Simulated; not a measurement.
The numbers below are computed, except where a source is named.
All-electron atom: Po in [Hg] 6p4.

Code: a radial shooting solver on a logarithmic mesh with Libxc functionals. Model: non-relativistic Kohn-Sham, RPBE, spin-unpolarised, spherical densities, point nucleus; relativity is left out, which matters for an element this heavy.

Energy parts (Ry):
| part | energy |
|---|---|
| total | -41361.3005 |
| kinetic | 41351.9572 |
| electron-nucleus | -98361.2620 |
| Hartree | 16402.6981 |
| exchange-correlation | -754.6938 |

Orbitals (lengths in bohr, moments of r in powers of bohr; r(max) is where P^2 peaks):
| orbital | occ. | eigenvalue (Ry) | r(max) |
|---|---|---|---|
| 1s | 2 | -6106.161 | 0.01196 |
| 2s | 2 | -1035.105 | 0.06487 |
| 2p | 6 | -997.7475 | 0.05027 |
| 3s | 2 | -249.6893 | 0.1765 |
| 3p | 6 | -231.8249 | 0.1657 |
| 3d | 10 | -198.5046 | 0.1298 |
| 4s | 2 | -56.94392 | 0.3901 |
| 4p | 6 | -49.01722 | 0.3881 |
| 4d | 10 | -34.35711 | 0.3782 |
| 4f | 14 | -14.38450 | 0.3304 |
| 5s | 2 | -10.05941 | 0.8384 |
| 5p | 6 | -7.31091 | 0.8772 |
| 5d | 10 | -2.76699 | 0.9914 |
| 6s | 2 | -0.96547 | 2.025 |
| 6p | 4 | -0.42139 | 2.384 |

The highest occupied level is 6p at -5.733 eV. Summed over all electrons, <r^2> = 80.90 bohr^2, which gives a Langevin (diamagnetic) susceptibility term of -64.1 x 10^-6 cm^3/mol. The electron density at the nucleus is 4.264e+05 e/bohr^3. For comparison, the ionisation energy in NIST's Atomic Spectra Database is 8.418 eV (measured). In exact Kohn-Sham theory the highest level is minus the ionisation energy, but local and semilocal functionals leave it too shallow, through self-interaction and a potential that decays too fast; potentials with the right tail come closer. The density falls to 0.001 e/bohr^3 at r = 4.81 bohr.

Beside tabulated values, note that spin-unpolarised runs miss the spin-polarisation part of the exchange energy of open shells.

The calculation behind this needed 0.18 s on one thread (processor not recorded).
